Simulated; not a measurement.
Results of a calculation; reference values are marked as such.
The niobium ion Nb39+, 2 electrons, occupied as [He].

Code: a radial shooting solver on a logarithmic mesh with Libxc functionals. Model: scalar-relativistic Kohn-Sham, r2SCAN, spin-polarised, spherical densities, finite nucleus; meta-GGA in the generalised Kohn-Sham scheme; Fermi nuclear charge, rms radius 4.324 fm.

Energy parts (hartree):
part                       energy
total                 -1694.12413
kinetic                1774.47469
electron-nucleus      -3494.78388
Hartree                  52.54964
exchange-correlation    -26.36459

Orbitals (lengths in bohr, moments of r in powers of bohr):
\begin{tabular}{lrrrr}
orbital & occ. & eigenvalue (hartree) & <r> & <r^2> \\ \hline
1s & 2 & -825.2413 & 0.03582 & 0.001727 \\
2s & 0 & -197.2654 & 0.1456 & 0.02488 \\
2p & 0 & -192.6255 & 0.1232 & 0.01835 \\
\end{tabular}

The highest occupied level is 1s at -22456 eV. For comparison, the ionisation energy in NIST's Atomic Spectra Database is 22648.0 eV (theoretical). In exact Kohn-Sham theory the highest level is minus the ionisation energy, but local and semilocal functionals leave it too shallow, through self-interaction and a potential that decays too fast; potentials with the right tail come closer. Summed over all electrons, <r^2> = 0.003453 bohr^2, which gives a Langevin (diamagnetic) susceptibility term of -0.00274 x 10^-6 cm^3/mol.

Cost: the run behind this took 0.05 s (wall time) on one thread (processor not recorded).
